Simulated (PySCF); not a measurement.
# Two-component Hartree-Fock for Ac⁷²⁺ (actinium, charge +72)

Start: [Ne] 3s2 3p5; 3p1/2 filled at m_j = +1/2; 3p3/2 filled at m_j = -3/2, -1/2, +1/2, +3/2. Calculated with PySCF 2.14 in an uncontracted even-tempered set (17 s from 27 bohr⁻², ratio 2.4; 15 p from 35 bohr⁻², ratio 2.4; 4 d from 120 bohr⁻², ratio 2.6; 4 f from 180 bohr⁻², ratio 2.6): generalised Hartree-Fock with the X2C-1e Hamiltonian and a Gaussian nucleus; one run each with spin-orbit coupling (SO) screened by Boettger's factors, then bare. This is a chosen level, not necessarily the ground level.

```json
{"spinor shell": "1s1/2", "electrons": "2", "ε, screened SO (eV)": "-113632.5", "ε, bare SO (eV)": "-113630.0", "weight of nominal j (bare SO)": "1.000", "rms radius, bare SO (bohr)": "0.0161"}
{"spinor shell": "2s1/2", "electrons": "2", "ε, screened SO (eV)": "-26031.9", "ε, bare SO (eV)": "-26031.4", "weight of nominal j (bare SO)": "1.000", "rms radius, bare SO (bohr)": "0.0643"}
{"spinor shell": "2p1/2", "electrons": "2", "ε, screened SO (eV)": "-25322.6", "ε, bare SO (eV)": "-25395.7", "weight of nominal j (bare SO)": "1.000", "rms radius, bare SO (bohr)": "0.0538"}
{"spinor shell": "2p3/2", "electrons": "4", "ε, screened SO (eV)": "-22021.0", "ε, bare SO (eV)": "-22002.4", "weight of nominal j (bare SO)": "1.000", "rms radius, bare SO (bohr)": "0.0628"}
{"spinor shell": "3s1/2", "electrons": "2", "ε, screened SO (eV)": "-10294.5", "ε, bare SO (eV)": "-10294.4", "weight of nominal j (bare SO)": "1.000", "rms radius, bare SO (bohr)": "0.156"}
{"spinor shell": "3p1/2", "electrons": "1", "ε, screened SO (eV)": "-10030.1", "ε, bare SO (eV)": "-10049.1", "weight of nominal j (bare SO)": "1.000", "rms radius, bare SO (bohr)": "0.147"}
{"spinor shell": "3p3/2", "electrons": "4", "ε, screened SO (eV)": "-9141.0", "ε, bare SO (eV)": "-9135.9", "weight of nominal j (bare SO)": "1.000", "rms radius, bare SO (bohr)": "0.162"}
```

```tsv
quantity	screened SO	bare SO
E (hartree)	-19393.86022	-19396.55169
M_J	1/2	1/2
⟨J²⟩	0.750	0.750
⟨L²⟩	2.093	2.098
⟨S²⟩	0.843	0.847
```

Each row is a mean over spinors that exchange with the open shell spreads, by up to 29.210 eV (2p1/2).

Breit and QED terms are absent; they matter most for the inner s and p1/2 levels.

Densities and radii are taken from the X2C orbitals without a picture-change correction, which distorts them close to the nucleus.
